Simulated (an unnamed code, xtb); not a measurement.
## C3H6BrNSi2: 4 structures ranked

4 gas-phase structures of C3H6BrNSi2, from a drawn sample of its isomers (lower ones may exist). Each was relaxed with GFN2-xTB:

A. `N#C/C(=C\[SiH3])[SiH2]Br`, a singlet
B. `N#C[SiH2]/C(Br)=C/[SiH3]`, a singlet
C. `N#C[Si@@H]1C[SiH2][C@@H]1Br`, a singlet
D. `N#C[Si@H]1C[Si@H](Br)C1`, a singlet

Question: Make a reasoned guess at their ranking by r2SCAN-D4/def2-SVP single-point energy.

Answer: Calculated order at r2SCAN-D4/def2-SVP: D (0.000), A (1.525), C (1.814), B (2.604) eV.

Energies above the lowest of each column, in eV; the last columns are at PBE-D3(BJ)/def2-SVP geometries and were run for some of them only (a dash: not run or not comparable):

```csv
structure,GFN2-xTB,HF/STO-3G,r2SCAN-D4/def2-SVP,PBE-D3(BJ)/def2-SVP,CCSD(T)/def2-SVP + ΔMP2/def2-TZVPP
D,0.547,0.000,0.000,0.000,0.000
A,0.000,2.254,1.525,1.462,1.604
C,2.036,1.658,1.814,1.684,1.719
B,1.846,2.956,2.604,–,–
```

CCSD(T)/def2-SVP + ΔMP2/def2-TZVPP puts D lowest of those it was run on; GFN2-xTB picks A. Flexible structures stand in one conformer each, not always the lowest. Frequencies (GFN2-xTB) were run for A, C, D alone. The ΔMP2 step shifts differences by up to 0.331 eV, which makes them less sure. ΔMP2 is the change of the MP2 energy from the smaller to the larger basis.

Over these structures GFN2-xTB departs from r2SCAN-D4/def2-SVP by 0.763 eV on average once a common shift is removed. The r2SCAN-D4/def2-SVP energy: about 2.5 s on a shared host (unnamed code).

Hardware for the timed runs behind this: 4 threads of Arm Neoverse V2. The machines were shared, and the unnamed code was a development build.
